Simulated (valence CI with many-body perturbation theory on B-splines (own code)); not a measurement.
A CI+MBPT run for Rf XCII

Computed by relativistic CI+MBPT: three valence electrons over a frozen Dirac-Fock core [Ne], radial functions for each j: 6 s, 6 p, 5 d, 3 f, 1 g, with the one-electron correlation potential Σ1 (screened to all orders), the two-electron term Σ2, the three-electron term Σ3, Breit, model QED; selected single and double excitations, second order for the rest, scaled by the run's own slope (own B-spline code, finite nucleus).

Command, and the settings that its task file holds:

```sh
python run_cv.py task.json out
```

```
atom Rf  Z=104  mass_number=267  rms_radius_fm=5.9532
core [Ne]
valence 3s2 3p1
avg = 1
basis = S
breit = 1
cap = 10000
capref = 1200
cscale = 1
de = 0.0
dress = 0
eps = 2e-08
extrap = 1
h = 0.27
hh = 1
l2 = 3
lcore = 6
maxit = 60
n2 = 5
natural = 0
nlev = 21
nno = [3, 3, 3, 2, 1]
nroot = 26
nsp = [3, 3, 2, 1, 0]
pt2 = 1
qed = 1
rpa = 1
s1 = 1
s2 = 1
s3 = 1
screen = 1
tol = 2e-05
whole = 1
```

It took 7.7 s on 1 thread of Arm Neoverse V2, on a shared host.

Log. The first blocks belong to the next ion, which gives the ionisation energy. Fields: 2J, parity (1 odd), roots, reference size, generating configurations, candidates as configurations/state functions, variational space P, stored matrix elements, Davidson steps; e2 is the range of second-order energies in hartree. The first line gives the box (bohr), its intervals, the orbitals and the steps of their self-consistent field. Window is the range of levels sought, series limit the energy at which the first omitted orbital would enter, core excitation an estimate of the first excitation out of the core, left out the lowest levels not solved, and shifts from estimates the range by which levels moved from their first estimate, all in cm⁻¹.

```
rmax 0.9 intervals 52 orbitals 36 references ['3s2 3p', '3s2 3d', '3s 3p2', '3s 3p 3d', '3p3'] scf 2 t 0.6
2J=0 par=0 roots 2 ref 15 generators 2 cand 92/92 P 107/107 nnz 0 it 0
   second order: generators 4 cand 0/0 e2 -0.00000 -0.00000
reference levels 433, estimated 88, window 34904399 1/cm; series limit 89463799, core excitation 131177949
2J=1 par=1 roots 3 ref 37 generators 4 cand 135/192 P 940/1379 nnz 0 it 3
2J=1 par=1 roots 3 ref 37 generators 5 cand 210/332 P 978/1443 nnz 0 it 4
   second order: generators 9 cand 172/268 e2 -0.00000 -0.00000
2J=1 par=0 roots 4 ref 41 generators 6 cand 217/318 P 984/1457 nnz 0 it 3
2J=1 par=0 roots 4 ref 41 generators 8 cand 180/258 P 1015/1503 nnz 0 it 4
   second order: generators 9 cand 149/212 e2 -0.00000 -0.00000
2J=3 par=1 roots 6 ref 60 generators 6 cand 294/698 P 1125/2262 nnz 0 it 3
2J=3 par=1 roots 6 ref 60 generators 10 cand 250/578 P 1211/2519 nnz 1.1e+06 it 5
   second order: generators 13 cand 164/321 e2 -0.00000 -0.00000
2J=3 par=0 roots 6 ref 65 generators 6 cand 212/412 P 1117/2289 nnz 0 it 3
2J=3 par=0 roots 6 ref 65 generators 10 cand 259/535 P 1174/2411 nnz 0 it 4
   second order: generators 12 cand 202/413 e2 -0.00000 -0.00000
2J=5 par=0 roots 5 ref 63 generators 7 cand 375/945 P 1088/2345 nnz 0 it 3
2J=5 par=0 roots 5 ref 63 generators 9 cand 303/758 P 1173/2576 nnz 1.1e+06 it 4
   second order: generators 11 cand 218/527 e2 -0.00000 -0.00000
2J=5 par=1 roots 4 ref 55 generators 5 cand 394/1043 P 1051/2239 nnz 0 it 3
2J=5 par=1 roots 4 ref 55 generators 6 cand 319/853 P 1169/2619 nnz 1.2e+06 it 3
   second order: generators 9 cand 201/473 e2 -0.00000 -0.00000
2J=7 par=1 roots 2 ref 36 generators 3 cand 452/1163 P 849/1739 nnz 0 it 3
2J=7 par=1 roots 2 ref 36 generators 4 cand 351/917 P 947/2028 nnz 0 it 4
   second order: generators 4 cand 253/628 e2 -0.00000 -0.00000
left out: unestimated 53524372, estimated 37189398, shifts from estimates -0 to 0
operators 0.4
```

The Davidson iterations converged.

The last digits are not significant, and no measured levels were compared; by estimate large intervals hold to a few tenths of a per cent, small ones and those within an open d or f shell to about a per cent.

| Item | Value |
| --- | --- |
| Valence energy | -1804.71 hartree |
| Ionisation energy | 15984 eV (NIST: 16000 ± 300 eV (theoretical)) |
| Reference configurations for the orbitals | 3s2 3p, 3s2 3d, 3s 3p2, 3s 3p 3d, 3p3 |
| Radial orbitals | 36 |
| Box radius | 0.9162 bohr |
| Largest variational space | 2619 |
| Lowest levels | (3s^2 3p1/2) J=1/2 0.00, (3s 3p1/2^2) J=1/2 2417.3, (3s^2 3p3/2) J=3/2 16145, (3s 3p1/2 3p3/2) J=3/2 [a] 18143, (3s 3p1/2 3p3/2) J=5/2 18381, (3s 3p1/2 3p3/2) J=3/2 [b] 18555, (3s 3p1/2 3p3/2) J=1/2 18762, (3s^2 3d3/2) J=3/2 19163, (3s 3p1/2 3d3/2) J=3/2 [a] 20737, (3s 3p1/2 3d3/2) J=5/2 20995, (3p1/2^2 3p3/2) J=3/2 21023, (3s 3p1/2 3d3/2) J=1/2 21368, (3s 3p1/2 3d3/2) J=3/2 [b] 21557, (3s^2 3d5/2) J=5/2 22112 × 10³ cm⁻¹ |

Levels are named by their leading jj configuration (3d3/2^4 stands for four electrons in 3d with j = 3/2), which in mixed levels can hold well under half, so a name can repeat and another be missing. Letters in brackets count levels of one name in rising energy.
